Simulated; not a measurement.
Values are calculated unless marked as measured or tabulated.
Fl I, configuration [Rn] 5f14 6d10 7s1.5 7p2 7d0.5 (fractional occupations, a model configuration).

Level of theory: scalar-relativistic Kohn-Sham, BLYP, spin-polarised, spherical densities, finite nucleus; open shells are filled with parallel spins first (spin-orbit coupling, left out, can overturn this in heavy ions); Fermi nuclear charge, rms radius 6.1 fm (estimated from 0.836 A^(1/3) + 0.57 fm) (a radial shooting solver on a logarithmic mesh with Libxc functionals).

Energy parts (eV):
total: -1339677.59
kinetic: 1802233.05
electron-nucleus: -3595852.64
Hartree: 473206.84
exchange-correlation: -19264.84

Orbitals (lengths in bohr, moments of r in powers of bohr; <r^-3> diverges for s and p1/2):
orbital  occ.  eigenvalue (eV)      <r^4>      <r^2>  <r^-3>
1s up       1        -201844.7  5.535e-08  0.0001318       -
1s down     1        -201844.6  5.535e-08  0.0001318       -
2s up       1        -41468.50  6.644e-06   0.001910       -
2s down     1        -41468.49  6.644e-06   0.001910       -
2p up       3        -30738.65  8.416e-06   0.002034  126800
2p down     3        -30738.63  8.416e-06   0.002034  126800
3s up       1        -11166.93  0.0002379    0.01249       -
3s down     1        -11166.92  0.0002379    0.01249       -
3p up       3        -8312.352  0.0003651    0.01526   33630
3p down     3        -8312.337  0.0003651    0.01526   33630
3d up       5        -6643.927  0.0002971    0.01310    2867
3d down     5        -6643.914  0.0002971    0.01310    2867
4s up       1        -3221.802   0.004427    0.05575       -
4s down     1        -3221.782   0.004427    0.05575       -
4p up       3        -2299.102   0.007390    0.07158    9841
4p down     3        -2299.081   0.007390    0.07158    9841
4d up       5        -1664.996   0.009013    0.07732   793.2
4d down     5        -1664.974   0.009013    0.07732   793.2
4f up       7        -1085.273   0.008094    0.06955   186.2
4f down     7        -1085.252   0.008093    0.06955   186.2
5s up       1        -854.0976    0.06306     0.2135       -
5s down     1        -854.0639    0.06306     0.2135       -
5p up       3        -545.5048     0.1177     0.2897    2852
5p down     3        -545.4709     0.1177     0.2897    2852
5d up       5        -312.9769     0.1994     0.3701   204.3
5d down     5        -312.9325     0.1994     0.3700   204.3
6s up       1        -165.5153      1.047     0.8670       -
6s down     1        -165.4308      1.047     0.8669       -
5f up       7        -101.4160     0.4501     0.5240   35.84
5f down     7        -101.3572     0.4496     0.5238   35.85
6p up       3         -80.5986      2.688      1.366   597.1
6p down     3         -80.4904      2.668      1.363   598.0
6d up       5         -20.2164      12.36      2.733   26.21
6d down     5         -19.8200      11.81      2.679   26.73
7s up       1         -18.5058      40.34      5.183       -
7s down   0.5         -17.6099      39.59      5.120       -
7p up       2          -5.6282      252.1      12.43   48.71
7p down     0          -4.6164      288.0      13.11   46.81
7d up     0.5          -0.3624      63900      187.1  0.1443

The highest occupied level is 7d up at -0.362 eV. The configuration is held as typed, so some empty levels lie below it. Spin moment in Bohr magnetons: 3. The electron density at the nucleus is 4.889e+07 e/bohr^3 (large components only). The density falls to 0.001 e/bohr^3 at r = 4.73 bohr.

Run time: the calculation behind this took 0.42 s of wall time on one thread (processor not recorded).
